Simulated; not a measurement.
Question: The francium ion Fr5+, 82 electrons, occupied as [Hg] 6p2 (the NIST ground configuration). Calculated with a radial shooting solver on a logarithmic mesh with Libxc functionals: scalar-relativistic Kohn-Sham, BLYP, spin-polarised, spherical densities, point nucleus; open shells are filled with parallel spins first (spin-orbit coupling, left out, can overturn this in heavy ions). Some entries of the table are withheld. Estimate them.

| orbital | occ. | eigenvalue (eV) | r(max) (bohr) |
|---|---|---|---|
| 1s up | 1 | -101484.2 | 0.008941 |
| 1s down | 1 | -101484.1 | 0.008941 |
| 2s up | 1 | -18609.67 | 0.05249 |
| 2s down | 1 | -18609.63 | 0.05249 |
| 2p up | 3 | -15732.07 | 0.04426 |
| 2p down | 3 | -15732.02 | 0.04426 |
| 3s up | 1 | -4631.056 | 0.1482 |
| 3s down | 1 | -4631.012 | 0.1482 |
| 3p up | 3 | -3820.507 | 0.1497 |
| 3p down | 3 | -3820.457 | 0.1497 |
| 3d up | 5 | -3058.370 | 0.1221 |
| 3d down | 5 | -3058.323 | 0.1221 |
| 4s up | 1 | -1161.143 | 0.3314 |
| 4s down | 1 | -1161.068 | 0.3315 |
| 4p up | 3 | -895.9673 | 0.3519 |
| 4p down | 3 | -895.8888 | 0.3519 |
| 4d up | 5 | -609.3343 | 0.3561 |
| 4d down | 5 | -609.2475 | 0.3561 |
| 4f up | 7 | -298.1689 | 0.3141 |
| 4f down | 7 | -298.0748 | 0.3141 |
| 5s up | 1 | -275.4187 | 0.7031 |
| 5s down | 1 | -275.2139 | 0.7032 |
| 5p up | 3 | (1) | 0.7817 |
| 5p down | 3 | (2) | 0.7819 |
| 5d up | 5 | -110.5946 | 0.9050 |
| 5d down | 5 | -110.2074 | 0.9045 |
| 6s up | 1 | -78.3830 | 1.539 |
| 6s down | 1 | -76.8244 | 1.529 |
| 6p up | 2 | -59.0361 | 1.807 |
| 6p down | 0 | -57.3234 | 1.802 |

Answer: 
(1) 5p up eigenvalue (eV): -196.9354
(2) 5p down eigenvalue (eV): -196.7240

Time and hardware: the run behind this took 0.41 s of wall time on one thread (processor not recorded).
